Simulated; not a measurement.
CH7BN2O: structure from calculated spectroscopic constants

These gas-phase data were calculated for one isomer of CH7BN2O at PBE0-D4/def2-SVP (harmonic, unscaled wavenumbers; equilibrium rotational constants with average atomic masses):

- rotational constants: 9.004, 3.587, 2.668 GHz
- all wavenumbers above 1500 cm⁻¹: 3765, 3656, 3651, 3623, 3541, 3080, 3003, 1637, 1609

Candidates:

(1) `CNB(N)O`, a singlet
(2) `COB(N)N`, a singlet
(3) `NCB(N)O`, a singlet

Q: Which candidate do the data belong to?

A: Candidate (3). 2 modes lie between 2750 and 3290 cm⁻¹, one for each C–H bond, while (1) has 3, (2) has 3.

The same quantities for all candidates:

```tsv
	rotational constants (GHz)	wavenumbers above 1500 cm⁻¹	E above the lowest, PBE0-D4/def2-SVP (kcal/mol)
(1)	8.627, 3.697, 2.636	3950, 3779, 3668, 3665, 3133, 3084, 2996, 1599, 1550	0.0
(2)	8.571, 3.967, 2.76	3784, 3775, 3673, 3670, 3130, 3064, 2995, 1605, 1589	4.1
(3)	9.004, 3.587, 2.668	3765, 3656, 3651, 3623, 3541, 3080, 3003, 1637, 1609	16.2
```

Harmonic stretches to hydrogen usually lie a few per cent above observed fundamentals. Each candidate is one conformer. Programs: an electronic-structure code.

Run times: 6 timed runs behind this (inputs of 12 atoms) took 16 s to 2.1 min of wall time each (median 77 s), on 2 threads of Arm Neoverse V2. Launch command: `dft run input.yaml --threads 2 --pin off --max-ram 5220MiB --events-out events.jsonl --progress --plain --runs-dir runs`. The hosts were shared, and the program was a development build.
